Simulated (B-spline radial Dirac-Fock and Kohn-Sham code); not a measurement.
Scattering functions of Hg

System: neutral mercury, [Xe] 4f14 5d10 6s1 6p1 (an excited configuration).

Input of the calculation (task.json; shells as n, l, electrons):

```json
{"items": [{
  "Z": 80,
  "q": 0,
  "cfg": [[1, 0, 2], [2, 0, 2], [2, 1, 6], [3, 0, 2], [3, 1, 6], [3, 2, 10], [4, 0, 2], [4, 1, 6], [4, 2, 10], [4, 3, 14], [5, 0, 2], [5, 1, 6], [5, 2, 10], [6, 0, 1], [6, 1, 1]],
  "A": 202,
  "rrms": 5.4648,
  "do": ["scatter"],
  "s": [0.0, 0.04, 0.05, 0.06, 0.08, 0.1, 0.13, 0.16, 0.21, 0.27, 0.34, 0.44, 0.57, 0.73, 0.93, 1.2, 1.53, 1.97, 2.52, 3.24, 4.15, 5.32, 6.83],
  "pz": [0, 0.1, 0.2, 0.3, 0.4, 0.5, 0.6, 0.8, 1.0, 1.2, 1.4, 1.6, 1.8, 2.0, 2.5, 3.0, 4.0, 5.0, 7.0, 10.0, 15.0, 20.0, 30.0, 40.0, 60.0, 100.0],
  "hv_scatter": [1000, 5000, 10000, 17479.3, 30000, 100000, 200000, 500000]
}]}
```

Command: `python xray_run.py task.json out`

The computed values come from an atomic code on a B-spline grid: configuration-average Dirac-Fock orbitals. f₀ is the Fourier transform of the spherical electron density, S the Waller-Hartree incoherent function, and s = sin θ/λ. The electron scattering factor follows from the Mott-Bethe formula f_e = 0.023934 Å⁻¹·(Z − f₀)/s².

```tsv
s (Å⁻¹)	f₀	S	f_e (Å)
0	80.000	0.000	–
0.04	79.171	1.068	12.401
0.05	78.740	1.569	12.067
0.06	78.241	2.114	11.697
0.08	77.083	3.266	10.910
0.1	75.768	4.446	10.129
0.13	73.603	6.203	9.059
0.16	71.292	7.896	8.142
0.21	67.292	10.532	6.897
0.27	62.529	13.471	5.736
0.34	57.339	16.745	4.692
0.44	50.901	21.239	3.597
0.57	44.155	26.630	2.641
0.73	37.625	32.151	1.903
0.93	31.090	37.422	1.353
1.2	24.304	43.057	0.926
1.53	18.912	48.812	0.625
1.97	15.131	55.120	0.400
2.52	12.265	60.826	0.255
3.24	9.043	65.529	0.162
4.15	6.314	69.301	0.102
5.32	4.802	72.457	0.064
6.83	3.774	74.997	0.039
```

f₀ starts at the number of electrons, 80, and has fallen to half at s ≈ 0.67 Å⁻¹. The sum of ⟨r²⟩ over the electrons is 74.17 bohr². It fixes the forward electron scattering factor, f_e(0) = (a₀/3)Σ⟨r²⟩ = 13.083 Å.
